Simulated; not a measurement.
Ti(fmdH)3 (C3H9N6Ti) was relaxed with r2SCAN-D4 (def2-SVP) in these states: charge +1 singlet, neutral doublet. The geometries follow in no particular order.

A:

```xyz
19

Ti    0.0021   -0.0752    0.2148
N     1.0636    0.2747   -1.5969
C    -0.0229    0.7560   -2.1813
N    -1.0952    0.7648   -1.4045
H     1.9070    0.2288   -2.1568
H    -0.0335    1.1206   -3.2290
H    -1.9479    1.1445   -1.7990
N     1.6615   -0.2117    1.4612
C     1.7170    1.1172    1.5608
N     0.6477    1.7599    1.1378
H     2.4890   -0.7240    1.7465
H     2.6258    1.6403    1.9274
H     0.7428    2.7677    1.0607
N    -0.6396   -2.0919   -0.1829
C    -1.6949   -1.8557    0.5693
N    -1.6313   -0.7495    1.3117
H    -0.7439   -2.8365   -0.8650
H    -2.5998   -2.5001    0.5532
H    -2.4477   -0.5299    1.8719
```

B:

```xyz
19

Ti   -0.001   -0.001    0.000
N     1.761   -0.957   -0.397
C     1.182   -2.144   -0.275
N    -0.109   -2.041    0.010
H     2.763   -0.897   -0.551
H     1.713   -3.105   -0.395
H    -0.683   -2.878    0.068
N     0.457    1.817   -0.813
C    -0.229    1.534   -1.913
N    -0.779    0.329   -1.860
H     0.981    2.686   -0.753
H    -0.329    2.222   -2.771
H    -1.383    0.015   -2.615
N     0.345    0.455    1.961
C    -0.953    0.610    2.187
N    -1.678    0.393    1.099
H     1.014    0.655    2.699
H    -1.379    0.887    3.168
H    -2.692    0.419    1.152
```

Judge from the bond lengths which geometry belongs to which state (an estimate).

A is the neutral doublet (Ti1–N10 2.153 Å, Ti1–N14 2.153 Å, Ti1–N4 2.129 Å); B is the charge +1 singlet (Ti1–N10 2.043 Å, Ti1–N14 2.043 Å, Ti1–N4 2.043 Å).

Of two timed runs behind this (r2SCAN-D4/def2-SVP relaxation; inputs of 19 atoms), the shorter took 44 s of wall time and the longer 81 s, on 4 threads of Arm Neoverse V2. Launch command: `dft run in.yaml --threads 4 --pin off --events-out ev --progress --plain --max-ram 6963MiB`. The hosts were shared with other jobs. The program was a development build.
